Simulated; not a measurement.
Reactions of `[BH2][SnH2][CH2]F`.

Calculated with an electronic-structure code (gas phase, PBE0-D4/def2-TZVP geometries, no zero-point term in ΔE). CCSD(T)/CBS adds triple-zeta CCSD(T) − MP2 to the extrapolated MP2 energy (def2 sets, frozen cores). This one scheme is used for every species, atoms too. Double bonds are as drawn, so ΔE can hold a change between cis and trans. Functionals use def2-TZVPP. No spin–orbit coupling; open shells (•) take unrestricted orbitals. Spin–orbit coupling would lower the free atoms: a little for B, C, F; strongly for Sn. def2 core potentials past Kr. Bonds to Br, Sn are less sure, by a few kJ/mol each and by 10 to 20 or more in all where they break to atoms, as the def2 sets lack core-valence functions. Scalar relativity is left out up to krypton. One conformer a species, not always the lowest.

```json
{"reaction": "`[BH2][SnH2][CH2]F` + H–F → `F[CH2][SnH2][F]` + BH₃", "PBE0-D4 (eV)": "-0.58"}
{"reaction": "`[BH2][SnH2][CH2]F` + CH₄ → `[BH2][SnH2][CH3]` + fluoromethane", "PBE0-D4 (eV)": "-0.10"}
{"reaction": "`[BH2][SnH2][CH2]F` + `N[SiH2]F` → `BN[SiH2]F` + `F[CH2][SnH3]`", "PBE0-D4 (eV)": "-1.49"}
{"reaction": "`[BH2][SnH2][CH2]F` + H₂ → BH₃ + `F[CH2][SnH3]`", "PBE0-D4 (eV)": "-0.24"}
{"reaction": "`[BH2][SnH2][CH2]F` + HBr → `F[CH2][SnH2][Br]` + BH₃", "PBE0-D4 (eV)": "-1.15"}
{"reaction": "`[BH2][SnH2][CH2]F` + NH₃ → `[BH2][SnH2][NH2]` + fluoromethane", "PBE0-D4 (eV)": "-0.22"}
{"reaction": "`[BH2][SnH2][CH2]F` + `N=CO` → `BN=CO` + `F[CH2][SnH3]`", "PBE0-D4 (eV)": "-1.30"}
{"reaction": "`[BH2][SnH2][CH2]F` → B• + C• + F• + 6 H• + Sn•", "PBE0-D4 (eV)": "31.45"}
{"reaction": "`[BH2][SnH2][CH2]F` + H₂ → `[BH2][SnH2][CH3]` + H–F", "PBE0-D4 (eV)": "-1.35"}
{"reaction": "`[BH2][SnH2][CH2]F` + `C/C=C(/C)F` → `F[CH2][SnH2][F]` + `B/C(C)=C/C`", "PBE0-D4 (eV)": "-1.48"}
```

Give the CCSD(T)/CBS values in the same order. (Best estimate.)

The calculation gave: -0.63, -0.13, -1.45, -0.22, -1.20, -0.26, -1.16, 31.64, -1.43, -1.59 eV.

Largest T1 diagnostic: 0.015, for `BN=CO`.

Wall times of runs on species here (2 to 14 atoms): PBE0-D4/def2-TZVPP single point (19 runs), 0.05 to 3.5 s each; PBE0-D4/def2-TZVP relaxation (19 runs), 0.15 to 76 s each; CCSD(T)/def2-TZVPP single point (19 runs), 0.1 s to 3.9 min each; PBE0-D4/def2-TZVP vibrational analysis (17 runs), 0.15 s to 2.4 min each. They ran on 2 to 4 threads of various AMD EPYC, Arm Neoverse and Intel Xeon processors (where recorded). Some hosts were shared, and the program was a development build.
